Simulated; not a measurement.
Species: Po77+. Configuration: [He] 2s2 2p3.

Calculated with a radial shooting solver on a logarithmic mesh with Libxc functionals: scalar-relativistic Kohn-Sham, PBEsol, spin-polarised, spherical densities, finite nucleus; open shells are filled with parallel spins first (spin-orbit coupling, left out, can overturn this in heavy ions); Fermi nuclear charge, rms radius 5.5628 fm.

Energy parts (Ry):
part                       energy
total                 -24562.5471
kinetic                29743.9067
electron-nucleus      -55115.8133
Hartree                 1044.1289
exchange-correlation    -234.7694

Orbitals (lengths in bohr, moments of r in powers of bohr; r(max) is where P^2 peaks):
[
 {"orbital": "1s up", "occ.": "1", "eigenvalue (Ry)": "-7502.640", "r(max)": "0.009477", "<1/r>": "105.3"},
 {"orbital": "1s down", "occ.": "1", "eigenvalue (Ry)": "-7497.866", "r(max)": "0.009472", "<1/r>": "105.3"},
 {"orbital": "2s up", "occ.": "1", "eigenvalue (Ry)": "-1822.695", "r(max)": "0.05436", "<1/r>": "25.49"},
 {"orbital": "2s down", "occ.": "1", "eigenvalue (Ry)": "-1814.531", "r(max)": "0.05443", "<1/r>": "25.43"},
 {"orbital": "2p up", "occ.": "3", "eigenvalue (Ry)": "-1650.342", "r(max)": "0.04512", "<1/r>": "22.20"},
 {"orbital": "2p down", "occ.": "0", "eigenvalue (Ry)": "-1640.929", "r(max)": "0.04521", "<1/r>": "22.15"}
]

The highest occupied level is 2p up at -22454 eV. The electron density at the nucleus is 3.388e+06 e/bohr^3 (large components only). Spin moment in Bohr magnetons: 3.

The calculation behind this took 0.07 s (wall time) on one thread (processor not recorded).
